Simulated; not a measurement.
The astatine ion At3+, configuration [Xe] 4f14 5d9 6s2 6p3 (not the ground configuration). Method: scalar-relativistic Kohn-Sham, PBE, spin-polarised, spherical densities, point nucleus; open shells are filled with parallel spins first (spin-orbit coupling, left out, can overturn this in heavy ions); computed with a radial shooting solver on a logarithmic mesh with Libxc functionals.

Unscreened Slater integrals over Kohn-Sham orbitals (eV). They are taken over the spin-up orbitals.

| integral | value |
|---|---|
| F0(6p,6p) | 11.214 |
| F2(6p,6p) | 6.1979 |
| F0(6p,6s) | 12.147 |
| G1(6p,6s) | 7.7186 |
| F0(6p,5d) | 13.584 |
| F2(6p,5d) | 4.6163 |
| G1(6p,5d) | 1.6021 |
| G3(6p,5d) | 1.4553 |
| F0(6p,5p) | 13.954 |
| F2(6p,5p) | 3.7721 |
| G0(6p,5p) | 0.66307 |
| G2(6p,5p) | 0.91123 |
| F0(6s,6s) | 13.505 |
| F0(6s,5d) | 15.845 |
| G2(6s,5d) | 3.0897 |
| F0(6s,5p) | 16.421 |
| G1(6s,5p) | 1.3855 |
| F0(5d,5d) | 22.293 |
| F2(5d,5d) | 11.789 |
| F4(5d,5d) | 7.9568 |
| F0(5d,5p) | 24.423 |
| F2(5d,5p) | 12.599 |
| G1(5d,5p) | 15.531 |
| G3(5d,5p) | 9.7380 |
| F0(5p,5p) | 27.460 |
| F2(5p,5p) | 14.848 |

Derived for the open shells (J is the average intra-shell exchange parameter used in DFT+U). 5d: Racah B = F2/49 - 5 F4/441 = 0.1504 eV, C = 35 F4/441 = 0.6315 eV, C/B = 4.20, F4/F2 = 0.675, J = (F2 + F4)/14 = 1.410 eV. 6p: J = F2/5 = 1.240 eV.

The run behind this took 0.43 s (wall time) on one thread (processor not recorded).
